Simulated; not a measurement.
nido-2-CB5H9 (Me for H, site b on B) (C₂H₁₁B₅). Total charge 0; singlet. Geometry PBE-D4/def2-SVP.

```csv
atom,x (Å),y (Å),z (Å)
B1,-0.697,0.088,1.341
B2,-0.072,0.166,-1.394
B3,0.698,0.348,0.262
B4,-0.427,-0.965,-0.097
B5,-1.773,-0.203,-1.027
C6,-1.904,-0.275,0.486
C7,2.240,0.326,0.629
H8,-2.705,-0.892,0.924
H9,-0.499,-0.091,2.520
H10,0.498,-0.008,-2.443
H11,2.801,-0.290,-0.103
H12,2.393,-0.126,1.628
H13,2.705,1.332,0.638
H14,-0.106,-2.130,-0.104
H15,-2.501,-0.621,-1.896
H16,-0.045,1.223,0.970
H17,0.549,1.192,-0.811
H18,-1.153,0.926,-1.522
```

**Question.** Estimate the orbital energies around the gap (eV) with HF/STO-3G, PBE-D4/def2-SVP, PBE-D4/def2-TZVP, PBE0-D4/def2-TZVP, ωB97X-V/def2-TZVP.

**Answer.** 
```json
{"orbital": "HOMO−13", "HF/STO-3G": "-20.80", "PBE-D4/def2-SVP": "-14.55", "PBE-D4/def2-TZVP": "-14.70", "PBE0-D4/def2-TZVP": "-16.70", "ωB97X-V/def2-TZVP": "-19.66"}
{"orbital": "HOMO−12", "HF/STO-3G": "-17.56", "PBE-D4/def2-SVP": "-12.37", "PBE-D4/def2-TZVP": "-12.49", "PBE0-D4/def2-TZVP": "-14.22", "ωB97X-V/def2-TZVP": "-17.01"}
{"orbital": "HOMO−11", "HF/STO-3G": "-17.06", "PBE-D4/def2-SVP": "-12.09", "PBE-D4/def2-TZVP": "-12.21", "PBE0-D4/def2-TZVP": "-13.89", "ωB97X-V/def2-TZVP": "-16.68"}
{"orbital": "HOMO−10", "HF/STO-3G": "-15.50", "PBE-D4/def2-SVP": "-10.76", "PBE-D4/def2-TZVP": "-10.87", "PBE0-D4/def2-TZVP": "-12.50", "ωB97X-V/def2-TZVP": "-15.23"}
{"orbital": "HOMO−9", "HF/STO-3G": "-15.15", "PBE-D4/def2-SVP": "-10.52", "PBE-D4/def2-TZVP": "-10.63", "PBE0-D4/def2-TZVP": "-12.25", "ωB97X-V/def2-TZVP": "-14.94"}
{"orbital": "HOMO−8", "HF/STO-3G": "-14.11", "PBE-D4/def2-SVP": "-9.73", "PBE-D4/def2-TZVP": "-9.82", "PBE0-D4/def2-TZVP": "-11.35", "ωB97X-V/def2-TZVP": "-13.95"}
{"orbital": "HOMO−7", "HF/STO-3G": "-13.92", "PBE-D4/def2-SVP": "-9.51", "PBE-D4/def2-TZVP": "-9.61", "PBE0-D4/def2-TZVP": "-11.13", "ωB97X-V/def2-TZVP": "-13.72"}
{"orbital": "HOMO−6", "HF/STO-3G": "-13.01", "PBE-D4/def2-SVP": "-8.96", "PBE-D4/def2-TZVP": "-9.05", "PBE0-D4/def2-TZVP": "-10.47", "ωB97X-V/def2-TZVP": "-12.99"}
{"orbital": "HOMO−5", "HF/STO-3G": "-12.49", "PBE-D4/def2-SVP": "-8.70", "PBE-D4/def2-TZVP": "-8.76", "PBE0-D4/def2-TZVP": "-10.16", "ωB97X-V/def2-TZVP": "-12.62"}
{"orbital": "HOMO−4", "HF/STO-3G": "-12.10", "PBE-D4/def2-SVP": "-8.32", "PBE-D4/def2-TZVP": "-8.43", "PBE0-D4/def2-TZVP": "-9.79", "ωB97X-V/def2-TZVP": "-12.25"}
{"orbital": "HOMO−3", "HF/STO-3G": "-12.05", "PBE-D4/def2-SVP": "-8.21", "PBE-D4/def2-TZVP": "-8.30", "PBE0-D4/def2-TZVP": "-9.69", "ωB97X-V/def2-TZVP": "-12.18"}
{"orbital": "HOMO−2", "HF/STO-3G": "-11.57", "PBE-D4/def2-SVP": "-8.13", "PBE-D4/def2-TZVP": "-8.23", "PBE0-D4/def2-TZVP": "-9.52", "ωB97X-V/def2-TZVP": "-11.94"}
{"orbital": "HOMO−1", "HF/STO-3G": "-9.54", "PBE-D4/def2-SVP": "-7.12", "PBE-D4/def2-TZVP": "-7.18", "PBE0-D4/def2-TZVP": "-8.30", "ωB97X-V/def2-TZVP": "-10.58"}
{"orbital": "HOMO", "HF/STO-3G": "-9.33", "PBE-D4/def2-SVP": "-7.02", "PBE-D4/def2-TZVP": "-7.08", "PBE0-D4/def2-TZVP": "-8.19", "ωB97X-V/def2-TZVP": "-10.44"}
{"orbital": "LUMO", "HF/STO-3G": "6.92", "PBE-D4/def2-SVP": "-1.43", "PBE-D4/def2-TZVP": "-1.53", "PBE0-D4/def2-TZVP": "-0.63", "ωB97X-V/def2-TZVP": "1.45"}
{"orbital": "LUMO+1", "HF/STO-3G": "6.98", "PBE-D4/def2-SVP": "-1.25", "PBE-D4/def2-TZVP": "-1.35", "PBE0-D4/def2-TZVP": "-0.43", "ωB97X-V/def2-TZVP": "1.68"}
{"orbital": "LUMO+2", "HF/STO-3G": "11.82", "PBE-D4/def2-SVP": "0.71", "PBE-D4/def2-TZVP": "-0.07", "PBE0-D4/def2-TZVP": "0.64", "ωB97X-V/def2-TZVP": "2.28"}
{"orbital": "LUMO+3", "HF/STO-3G": "12.37", "PBE-D4/def2-SVP": "1.24", "PBE-D4/def2-TZVP": "0.52", "PBE0-D4/def2-TZVP": "1.22", "ωB97X-V/def2-TZVP": "2.86"}
{"orbital": "LUMO+4", "HF/STO-3G": "13.59", "PBE-D4/def2-SVP": "1.45", "PBE-D4/def2-TZVP": "0.68", "PBE0-D4/def2-TZVP": "1.39", "ωB97X-V/def2-TZVP": "3.05"}
{"orbital": "LUMO+5", "HF/STO-3G": "15.11", "PBE-D4/def2-SVP": "1.67", "PBE-D4/def2-TZVP": "0.88", "PBE0-D4/def2-TZVP": "1.68", "ωB97X-V/def2-TZVP": "3.32"}
```

Cost: 5 timed runs behind this (inputs of 18 atoms) took 0.2 to 13 s of wall time each (median 4.4 s), on 4 threads of Arm Neoverse V1. For example: PBE-D4/def2-SVP single point, 1.7 s; PBE-D4/def2-TZVP single point, 4.4 s; PBE0-D4/def2-TZVP single point, 4.6 s; wB97X-V/def2-TZVP single point, 13 s. Launch command: `dft run in.yaml --threads 4 --pin off --events-out ev --progress --plain --max-ram 8704MiB`. Each time covers all that its run computed. The hosts were shared, so the times are rough. The program was a development build.
